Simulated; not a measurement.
Two isomers of CH8OSSi2: A = `C[SiH](S)O[SiH3]`, B = `CO[SiH2]S[SiH3]`.

Program: an electronic-structure code. Geometries: PBE0-D4/def2-TZVP. ΔE: electronic, gas phase. CCSD(T)/CBS adds triple-zeta CCSD(T) − MP2 to the extrapolated MP2 energy (def2 sets, frozen cores). DFT in def2-TZVPP. B3LYP here is the variant with VWN-RPA as its local correlation; programs differ in this. One conformer a species, not always the lowest.

A:

```xyz
13

C     1.0145    1.3235   -1.2645
Si   -0.1308   -0.1019   -0.9597
S    -2.0775    0.7395   -0.6657
O     0.3433   -0.9606    0.3503
Si    0.0498   -1.0581    1.9613
H     2.0417    0.9644   -1.3640
H     0.7425    1.8504   -2.1818
H     0.9807    2.0347   -0.4355
H    -0.1694   -1.0533   -2.0952
H    -2.7109   -0.4451   -0.6975
H     0.1887    0.2751    2.6032
H    -1.3194   -1.5774    2.2095
H     1.0467   -1.9913    2.5397
```

B:

Z-matrix (Å, degrees):
```
C
O 1 1.410
H 1 1.091 2 108.1
H 1 1.095 2 111.1 3 119.3
H 1 1.096 2 111.4 3 -119.3
Si 2 1.633 1 123.9 3 178.0
S 6 2.139 2 112.6 1 59.0
H 6 1.477 2 105.7 1 177.4
H 6 1.490 2 110.6 1 -60.8
Si 7 2.136 6 97.7 2 -101.1
H 10 1.484 7 111.4 6 -68.5
H 10 1.483 7 106.3 6 172.0
H 10 1.486 7 111.0 6 52.9
```

(1) Which is lower in electronic energy at CCSD(T)/CBS, and by how much? (Best estimate.)

(2) Give E(B) − E(A) in kcal/mol with PBE-D4, MP2/def2-TZVPP, HF/def2-TZVPP, B3LYP, CCSD(T)/def2-TZVPP, B3LYP-D4, B2PLYP. (An estimate is asked.)

Largest T1 diagnostic: 0.012.

Answers

(1) The program gave: A, by 35.6 kcal/mol.

(2) Computed: PBE-D4 31.4, MP2/def2-TZVPP 36.4, HF/def2-TZVPP 37.0, B3LYP 34.9, CCSD(T)/def2-TZVPP 35.5, B3LYP-D4 34.7, B2PLYP 35.6. None reverses the order clearly.

From PBE to PBE0 (25 % exact exchange), in def2-TZVPP and without D4, E(B) − E(A) moves by +1.5 kcal/mol.

Wall times of runs on species here (13 atoms): PBE-D4/def2-TZVPP single point (2 runs), 3.6 to 4.2 s each; PBE0-D4/def2-TZVPP single point (2 runs), 4.9 to 6.5 s each; B3LYP-D4/def2-TZVPP single point (2 runs), 7.5 to 10 s each; PBE0-D4/def2-TZVP relaxation (2 runs), 46 s to 6.5 min each; PBE0-D4/def2-TZVP vibrational analysis, 3.7 min; CCSD(T)/def2-TZVPP single point (2 runs), 4.9 to 6.6 min each. They ran on 4 threads of Arm Neoverse V1 (where recorded). Some hosts were shared, and the program was a development build.
